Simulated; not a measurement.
Results of a calculation; reference values are marked as such.
The mendelevium ion Md12+, 89 electrons, occupied as [Hg] 5f7 6p2. Code: a radial shooting solver on a logarithmic mesh with Libxc functionals. Model: Dirac Kohn-Sham, PBE, spin-unpolarised, spherical densities, finite nucleus; open shells fill j = l - 1/2 first; Fermi nuclear charge, rms radius 5.89 fm (estimated from 0.836 A^(1/3) + 0.57 fm).

Radial electron density D(r) = 4 pi r^2 rho(r):

| r (bohr) | D(r) (e/bohr) |
|---|---|
| 0.00156 | 63.67 |
| 0.001802 | 73.79 |
| 0.002081 | 84.83 |
| 0.002384 | 95.99 |
| 0.002753 | 108.3 |
| 0.003179 | 120.8 |
| 0.003672 | 133.1 |
| 0.00424 | 144.3 |
| 0.004897 | 154.0 |
| 0.005656 | 161.3 |
| 0.006479 | 165.4 |
| 0.007483 | 166.5 |
| 0.008642 | 164.3 |
| 0.009981 | 159.2 |
| 0.01153 | 152.8 |
| 0.01331 | 146.8 |
| 0.01537 | 143.7 |
| 0.01761 | 145.3 |
| 0.02034 | 152.9 |
| 0.02349 | 165.8 |
| 0.02713 | 181.2 |
| 0.03133 | 194.3 |
| 0.03618 | 200.0 |
| 0.04179 | 195.7 |
| 0.04788 | 184.0 |
| 0.05529 | 170.1 |
| 0.06386 | 163.4 |
| 0.07375 | 169.4 |
| 0.08517 | 184.8 |
| 0.09836 | 197.4 |
| 0.1136 | 194.2 |
| 0.1301 | 174.1 |
| 0.1503 | 146.3 |
| 0.1736 | 130.2 |
| 0.2005 | 133.9 |
| 0.2315 | 146.3 |
| 0.2674 | 146.6 |
| 0.3088 | 125.4 |
| 0.3538 | 94.55 |
| 0.4086 | 67.49 |
| 0.4718 | 55.14 |
| 0.5449 | 52.58 |
| 0.6293 | 49.99 |
| 0.7268 | 42.88 |
| 0.8394 | 32.94 |
| 0.9616 | 23.69 |
| 1.111 | 15.39 |
| 1.283 | 8.866 |
| 1.481 | 4.287 |
| 1.711 | 1.647 |
| 1.976 | 0.4785 |
| 2.282 | 0.09938 |
| 2.614 | 0.01573 |
| 3.019 | 0.001448 |

D(r) has 4 maxima, at r = 0.00731, 0.0365, 0.103, 0.251 bohr, and minima at 0.0157, 0.0644, 0.181 bohr, inside which lie 2.13, 10.77, 30.26 electrons.

Run time: the calculation behind this took 0.24 s (wall time) on one thread (processor not recorded).
